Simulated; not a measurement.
Two members of one family (Series [InH3X]-), computed with an electronic-structure code in the gas phase; def2 core potentials for In, no spin–orbit coupling. The two geometries come from different levels. A dash marks a value that wasn't run or was left out as unsound. The structures are stationary points that may keep the symmetry of their start. Remarks come from the PBE and PBE0 runs and from stability tests at other levels; not every state was tested. A HOMO above zero means that the electron is unbound at that level and held by the basis, or that self-interaction error raises the level; the energy of removing that electron tells which.

First: [In(OMe)H3]- (singlet, charge -1, r2SCAN-D4/def2-TZVPD geometry).

```
atom   x (Å)   y (Å)   z (Å)
 In1   0.223  -0.074  -1.500
  O2   0.852  -0.214   0.504
  C3  -0.108   0.043   1.462
  H4  -0.543   1.064   1.395
  H5   0.320  -0.043   2.481
  H6  -0.971  -0.656   1.429
  H7  -1.093  -1.256  -1.655
  H8   1.670  -0.461  -2.429
  H9  -0.349   1.597  -1.686
```

```
               level  HOMO (eV)  vertical IE (eV)
    PBE-D4/def2-SVPD      -0.49                 –
r2SCAN-D4/def2-TZVPD      -0.77              3.63
   PBE0-D4/def2-SVPD      -1.93                 –
  PBE0-D4/def2-TZVPD      -1.95              3.84
 HSE06-D4/def2-TZVPD      -1.54                 –
```

Second: [In(NMe2)H3]- (singlet, charge -1, PBE0-D4/def2-SVPD geometry).

```tsv
atom	x (Å)	y (Å)	z (Å)
In1	-1.7536	0.2010	-0.7167
N2	0.0610	0.0972	0.4629
C3	1.0828	1.0387	0.1433
C4	0.6079	-1.2021	0.6757
H5	1.8439	1.1213	0.9565
H6	0.6578	2.0456	-0.0052
H7	1.6647	0.7925	-0.7852
H8	-0.1830	-1.9242	0.9383
H9	1.1513	-1.6251	-0.2106
H10	1.3500	-1.2100	1.5102
H11	-2.2611	1.9030	-0.6392
H12	-2.8774	-0.9384	0.0583
H13	-1.3441	-0.2994	-2.3883
```

Problem. Estimate the same table for the second.

Solution. 
```json
{"level": "PBE-D4/def2-SVPD", "HOMO (eV)": "0.18", "vertical IE (eV)": "–"}
{"level": "r2SCAN-D4/def2-TZVPD", "HOMO (eV)": "-0.03", "vertical IE (eV)": "2.62"}
{"level": "PBE0-D4/def2-SVPD", "HOMO (eV)": "-1.00", "vertical IE (eV)": "–"}
{"level": "PBE0-D4/def2-TZVPD", "HOMO (eV)": "-1.04", "vertical IE (eV)": "2.74"}
{"level": "HSE06-D4/def2-TZVPD", "HOMO (eV)": "-0.64", "vertical IE (eV)": "–"}
```

Remarks: HOMO above zero at PBE or PBE0.

Run times: 20 timed runs behind this (inputs of 9 to 13 atoms) took 1 to 23 s of wall time each (median 7.3 s), on 4 threads of Arm Neoverse V1. Among them: PBE-D4/def2-SVPD single point (2 runs, 9 to 13 atoms), 1 to 2 s each; PBE0-D4/def2-SVPD single point (2 runs, 9 to 13 atoms), 1.2 to 2.5 s each; PBE0-D4/def2-TZVPD single point (6 runs, 9 to 13 atoms), 2.1 to 22 s each; r2SCAN-D4/def2-TZVPD single point (6 runs, 9 to 13 atoms), 3.5 to 18 s each; r2SCAN-D4/def2-TZVPD relaxation (9 atoms), 12 s; PBE0-D4/def2-SVPD relaxation (13 atoms), 23 s. This isn't a like-for-like benchmark. The hosts were shared with other jobs. The program was a development build.
